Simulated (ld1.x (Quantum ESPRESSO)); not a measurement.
## Pseudopotential generation for protactinium: TM, LDA (PZ), scalar-relativistic.

```json
{
  "Element": "Pa",
  "Generator": "ld1.x (Quantum ESPRESSO) 7.5",
  "Type": "norm-conserving Troullier–Martins (Kleinman–Bylander form)",
  "Functional": "LDA (PZ)",
  "Relativity": "scalar-relativistic",
  "Frozen core": "[Rn]",
  "Valence charge": "5",
  "Reference configuration": "5f3 6d0 7s2 7p0",
  "Partial waves": "7s (bound): rc 3.35 bohr; 7p (bound, empty): rc 4.05 bohr; 6d (bound, empty): rc 4.20 bohr; 5f (bound): rc 1.80 bohr",
  "Local potential": "all-electron potential smoothed inside 2.50 bohr (lloc = -1)",
  "Core correction": "Bessel-smoothed model core inside 1.40 bohr"
}
```

All-electron outer shells of the reference configuration (LDA (PZ), scalar-relativistic, ld1.x):

```json
{"shell": "6s", "level (eV)": "-43.68", "outermost node (bohr)": "0.80", "outermost maximum (bohr)": "1.39"}
{"shell": "6p", "level (eV)": "-20.85", "outermost node (bohr)": "0.91", "outermost maximum (bohr)": "1.67"}
{"shell": "7s", "level (eV)": "-4.00", "outermost node (bohr)": "1.81", "outermost maximum (bohr)": "3.63"}
{"shell": "6d", "level (eV)": "-1.90", "outermost node (bohr)": "1.11", "outermost maximum (bohr)": "2.62"}
{"shell": "7p", "level (eV)": "-1.16", "outermost node (bohr)": "2.31", "outermost maximum (bohr)": "5.22"}
{"shell": "5f", "level (eV)": "-0.36", "outermost node (bohr)": "0.45", "outermost maximum (bohr)": "1.14"}
```

Question: Estimate the cutoffs (Ry, on a coarse ladder) from which the occupation-weighted sum of valence levels, in a spherical-Bessel basis at the reference potential, stays within 10 and 1 mRy of its value at 400 Ry.

Answer: 80 Ry and 90 Ry.

Question: Does the potential have ghost states?

Answer: Ghost states, extra bound levels that the all-electron valence spectrum of the same l lacks: s at -47.3 eV, p at -15.5 eV. A true bound ghost makes a file unfit for plane-wave use.

Question: Which valence shell sets the plane-wave cutoff?

Answer: 5f: its level needs 90 Ry to come within 1 mRy, against 8 Ry for 7s.

Its largest configuration-test error is -257 meV (5f2 6d1 7s0 7p0). 4 of 9 tests not solved or not reliable. Not counted: 5f2 6d1 7s0 7p2 (solver errors, printed error -116 eV); 5f1 6d2 7s2 7p0 (solver errors, printed error -101 eV); 5f1 6d1 7s2 7p0 (solver errors, printed error -61.4 eV); 1 more.

Cost: the run behind this took 5.9 s of wall time on one thread (processor not recorded).
